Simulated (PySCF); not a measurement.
Species: C₃H₃IN₂.
Bonds: I1–C2, C2–N3 (aromatic), N3–C4 (aromatic), C4–C5 (aromatic), C5–N6 (aromatic), C2–N6 (aromatic). Hydrogens: H7 on C4; H8 on C5; H9 on N6.

Computed, not measured: PBE0-D3(BJ)/def2-SVP geometry optimisation, gas phase, def2 core potentials past Kr (PySCF 2.14.0).

**Question.** List the bond lengths and angles at this level.

**Answer.** 
| bond | length (bohr) | order |
| --- | --- | --- |
| I1–C2 | 3.926 | single |
| C2–N3 | 2.458 | aromatic |
| N3–C4 | 2.588 | aromatic |
| C4–C5 | 2.596 | aromatic |
| C5–N6 | 2.593 | aromatic |
| C2–N6 | 2.570 | aromatic |
| C4–H7 | 2.058 | single |
| C5–H8 | 2.054 | single |
| N6–H9 | 1.912 | single |

Orders are formal, as drawn. A selection of angles:
| angle | degrees |
| --- | --- |
| I1–C2–N3 | 126.2 |
| I1–C2–N6 | 121.5 |
| N3–C2–N6 | 112.4 |
| C2–N3–C4 | 105.3 |
| N3–C4–C5 | 110.5 |
| N3–C4–H7 | 121.5 |
| C5–C4–H7 | 128.0 |
| C4–C5–N6 | 105.1 |
| C4–C5–H8 | 132.6 |
| N6–C5–H8 | 122.4 |
| C5–N6–H9 | 127.1 |
| C2–N6–C5 | 106.8 |
| C2–N6–H9 | 126.1 |

N6 (pyrrole-type nitrogen) is planar (angles 127.1°, 126.1° and 106.8°, sum 360.0°, 0.00 Å off the plane of its three neighbours). The 6 heavy atoms lie in one plane (0.000 Å rms). The 5-membered ring C2–N3–C4–C5–N6 has internal angles of 105.1° to 112.4° (sum 540°, against 540° for a flat polygon); it is planar, 0.00 Å rms from its mean plane, widest ring torsion 0°. N3 (pyridine-type nitrogen) is bent (angle 105.3°). The 4 C–N bonds span 1.301 Å (C2–N3, aromatic) to 1.372 Å (C5–N6, aromatic), a spread of 0.071 Å.

Point group: Cs (tolerance 0.08 Å). Not checked by PBE0-D3(BJ)/def2-SVP frequencies.

Cost: the PBE0-D3(BJ)/def2-SVP geometry optimisation behind this (9 atoms in its input) took 45 s of wall time on one thread of Intel Xeon Platinum 8375C, with a peak memory of 0.47 GiB. The host was shared with other jobs.
